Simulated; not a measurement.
`[CH3][Zn][CH2][CH2][GeH3]` + HCl → `[CH3][Zn][CH2]Cl` + `[CH3][GeH3]`  (substitution at a C–C bond)

Computed with an electronic-structure code on PBE0-D4/def2-TZVP structures; ΔE is electronic, products minus reactants. CBS: MP2 limit from def2 TZ/QZ plus the TZ coupled-cluster correction, frozen cores. This one scheme is used for every species. Functionals use def2-TZVPP. B3LYP here is the variant with VWN-RPA as its local correlation; programs differ in this. For Ge outer-core shells are correlated without core-valence functions, which leaves a few kJ/mol of doubt a bond. Scalar relativity is left out up to krypton. Each species was taken in one conformer, which may not be the lowest.

```
             level  ΔE (kJ/mol)  difference from CCSD(T)/CBS
            PBE-D4          4.4                         -4.1
           PBE0-D4          5.2                         -3.3
           ωB97X-V          2.4                         -6.1
           ωB97M-V          4.0                         -4.5
            B2PLYP         -0.7                         -9.2
               PBE         -1.4                         -9.9
              PBE0         -0.1                         -8.6
             B3LYP         -7.3                        -15.8
     HF/def2-TZVPP        -13.2                        -21.7
SCS-MP2/def2-TZVPP          7.8                         -0.7
   CCSD/def2-TZVPP          8.7                          0.2
CCSD(T)/def2-TZVPP         10.7                          2.2
     HF/def2-QZVPP        -13.8                        -22.3
    MP2/def2-QZVPP         11.8                          3.3
SCS-MP2/def2-QZVPP          6.2                         -2.3
     MP2/CBS(def2)         11.1                          2.6
       CCSD(T)/CBS          8.5                            0
```

Largest T1 diagnostic among the species: 0.013.

The D4 term adds +9.0 kJ/mol with B3LYP and +5.3 kJ/mol with PBE0; it sums over pairs of atoms, weighted by their polarisabilities, and B3LYP, whose exchange is more repulsive, gets the larger term. In def2-TZVPP, CCSD(T) changes the Hartree–Fock value by +23.8 kJ/mol (the triples alone add +2.0 kJ/mol) and MP2 changes it by +26.4 kJ/mol.

CCSD(T)/CBS has its own doubt, a few kJ/mol and more with outer-core shells, so smaller differences from it don't rank the levels.

Wall-clock times of runs on species here (2 to 15 atoms): CCSD(T)/def2-QZVPP single point, 0.95 s on 2 threads; wB97X-V/def2-TZVPP single point (4 runs), 0.6 to 13 s each on 2 to 4 threads, plus one NVIDIA H100 GPU for one of the runs; CCSD(T)/def2-TZVPP single point (2 runs), 0.25 to 32 s each on 2 threads; PBE0-D4/def2-TZVP vibrational analysis (3 runs), 1.5 s to 3.3 min each on 2 threads, plus one NVIDIA H100 GPU for one of the runs. They ran on AMD EPYC 7R13 or Arm Neoverse N1 (where recorded). Some hosts and some GPUs were shared with other jobs. The program was a development build.
